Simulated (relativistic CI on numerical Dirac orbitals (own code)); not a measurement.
## Radial parameters of Cm²⁵⁺

Method of calculation: Dirac-Coulomb-Breit CI, orbitals from a KLI potential per configuration, a model potential for QED, unscaled Slater integrals (own radial code, finite nucleus).

Slater integrals F^k, G^k are unscaled and averaged over j, outside the closed core [Kr] 4d10 4f14; ζ comes from projecting the Hamiltonian with its Breit term on Σ l·s of the shell.

- 5s2.5p6.5d3: F^2(5d,5d) = 147820, F^4(5d,5d) = 102310, ζ(5d) = 46386 cm⁻¹; <r>(5d) = 0.7074, <r^2>(5d) = 0.562 (bohr units).
- 5s2.5p6.5d2.5f: F^2(5d,5d) = 147820, F^4(5d,5d) = 102300, ζ(5d) = 46576, F^2(5d,5f) = 137410, F^4(5d,5f) = 93851, G^1(5d,5f) = 170260, G^3(5d,5f) = 109220, G^5(5d,5f) = 79836, ζ(5f) = 7179.4 cm⁻¹; <r>(5d) = 0.7072, <r^2>(5d) = 0.5617, <r>(5f) = 0.7787, <r^2>(5f) = 0.6869 (bohr units).
- 5s2.5p5.5d4: ζ(5p) = 454180, F^2(5d,5d) = 147910, F^4(5d,5d) = 102370, F^2(5p,5d) = 153050, G^1(5p,5d) = 189730, G^3(5p,5d) = 121300, ζ(5d) = 46595 cm⁻¹; <r>(5p) = 0.6429, <r^2>(5p) = 0.4626, <r>(5d) = 0.7069, <r^2>(5d) = 0.5611 (bohr units).

**Question.** Give the Racah parameters of the d shell in 5s2.5p6.5d3.

**Answer.** B = F²/49 − 5F⁴/441 = 1857 cm⁻¹ and C = 35F⁴/441 = 8120 cm⁻¹.

Averages of the first 10 configurations, taken without configuration mixing, which lowers the lowest level and can move excited configurations by several eV; other configurations of the list can lie among them:

| Configuration | Parity | States | Average energy above the lowest level (eV) |
| --- | --- | --- | --- |
| 5s2.5p6.5d3 | even | 120 | 27.9 |
| 5s2.5p6.5d2.5f | odd | 630 | 177.1 |
| 5s2.5p5.5d4 | odd | 1260 | 181.6 |
| 5s2.5p6.5d2.6s | even | 90 | 180.2 |
| 5s2.5p6.5d2.5g | even | 810 | 307.1 |
| 5s.5p6.5d4 | even | 420 | 318.9 |
| 5s2.5p6.5d2.6p | odd | 270 | 236.3 |
| 5s2.5p6.5d.5f.6s | odd | 280 | 330.7 |
| 5s.5p6.5d3.5f | odd | 3360 | 467.2 |
| 5s2.5p6.5d.6s.6p | odd | 120 | 390.1 |

Run time: the calculation behind this took 5.6 s of wall time on one thread of AMD EPYC 7R43 (Zen 3). The host was shared with other jobs, which can slow a run.
